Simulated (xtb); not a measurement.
The xtb input:
```
$ xtb mol.xyz --gfn 0 --uhf 1 --alpb ether --json

# file mol.xyz
8

S     -0.00127787     0.06970181     1.20878531
C     -0.01316788     1.23910850    -0.02540317
C      0.01247167    -1.17275513     0.00395312
C     -0.00754797     0.76302635    -1.27874893
C      0.00761731    -0.66385036    -1.25401862
H      0.02325580    -2.19950722     0.31126409
H     -0.01339697     1.35042145    -2.17665447
H      0.01434834    -1.25931936    -2.14986897
```

### Question
Predict the total energy from GFN0-xTB with ALPB(ether) (xtb 6.7.1).

### Answer
-13.235507 Ha. Although ALPB(ether) was requested, xtb reports a solvation free energy of zero for this run, so the value shouldn't be used to judge the solvent's effect.

### Question
Give the partial charges in atom order at the level GFN0-xTB with ALPB(ether).

### Answer
S1 0.11, C2 -0.15, C3 -0.19, C4 -0.04, C5 -0.07, H6 0.13, H7 0.10, H8 0.10
